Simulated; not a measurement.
Correlation energies from several functionals, in hartree. Species: Ra [Rn] 7s2; N [He] 2s2 2p3; Re2+ [Xe] 4f14 5d5; Cs+ [Xe]. Method: non-relativistic Kohn-Sham, r2SCAN, spin-polarised, spherical densities, point nucleus; meta-GGA in the generalised Kohn-Sham scheme; computed with a radial shooting solver on a logarithmic mesh with Libxc functionals. Every spin shell is full or empty, so the densities are truly spherical. Functionals are evaluated on that one density, not self-consistently.

| functional | Ra | N | Re2+ | Cs+ |
|---|---|---|---|---|
| PW92 | -9.1811 | -0.42656 | -7.5897 | -5.2403 |
| PBE | -5.4283 | -0.17914 | -4.4383 | -2.9505 |
| PBEsol | -6.0712 | -0.21512 | -4.9718 | -3.3319 |
| P86 | -6.1091 | -0.19621 | -4.9822 | -3.3453 |
| PW91 | -5.8205 | -0.19738 | -4.7673 | -3.1851 |
| AM05 | -8.6609 | -0.38034 | -7.1485 | -4.8891 |
| TPSS | -5.4267 | -0.18410 | -4.4331 | -2.9524 |
| revTPSS | -5.4745 | -0.19236 | -4.4693 | -2.9868 |
| B95 | -6.7565 | -0.19093 | -5.4956 | -3.6077 |
| Tao-Mo | -5.3088 | -0.15283 | -4.3345 | -2.8525 |

Time and hardware: 4 timed runs behind this needed 0.16 to 0.43 s of wall time each, on one thread (processor not recorded).
